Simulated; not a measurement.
The numbers below are computed, except where a source is named.
Q: These are the eigenvalues of the occupied orbitals of an atom or ion with whole-number occupations (hartree). Level of theory: scalar-relativistic Kohn-Sham, PBEsol, spin-unpolarised, spherical densities, point nucleus (a radial shooting solver on a logarithmic mesh with Libxc functionals).

orbital  eigenvalue
1s        -6436.300
2s        -1288.182
2p        -986.8439
3s        -342.2448
3p        -261.5500
3d        -209.8981
4s        -96.40231
4p        -70.31370
4d        -50.64278
4f        -31.81233
5s        -24.85424
5p        -16.28630
5d         -9.26312
6s         -5.12923
6p         -2.95764
5f         -2.82388
6d         -1.31106
7p         -0.84283

Which element is it, and in what charge state? The configuration may be excited.

A: Z = 108, hassium, charge +3: Hs3+ in [Rn] 5f14 6d4 7p1. The list shows which subshells hold electrons but not how many an open one holds; the 1s level, -6436.3 hartree, gives Z - s = 113.5 by -(Z - s)^2/2, which with screening and relativity narrows Z to a few neighbours, and the depths of the outer levels then fix element, charge and occupations together.

Cost: the run behind this took 0.28 s on one thread (processor not recorded).
